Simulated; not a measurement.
The numbers below are computed, except where a source is named.
Rb2+, 35 electrons, occupied as [Ar] 3d9 4s2 4p5 5s1 (not the ground configuration). Level of theory: scalar-relativistic Kohn-Sham, RPBE, spin-polarised, spherical densities, finite nucleus; open shells are filled with parallel spins first (spin-orbit coupling, left out, can overturn this in heavy ions); Fermi nuclear charge, rms radius 4.2036 fm (a radial shooting solver on a logarithmic mesh with Libxc functionals).

X-ray form factor f0, the Fourier transform of the density (f0(0) = 35):

sin(theta)/lambda (1/angstrom),f0 (electrons)
0.05,34.367
0.1,32.765
0.15,30.746
0.2,28.667
0.25,26.666
0.3,24.798
0.4,21.580
0.5,19.012
0.6,16.860
0.8,13.191
1,10.302
1.25,7.918
1.5,6.577
2,5.198

The run behind this needed 0.32 s of wall time on one thread of Intel Xeon Platinum 8259CL. The host was shared, so the time is rough.
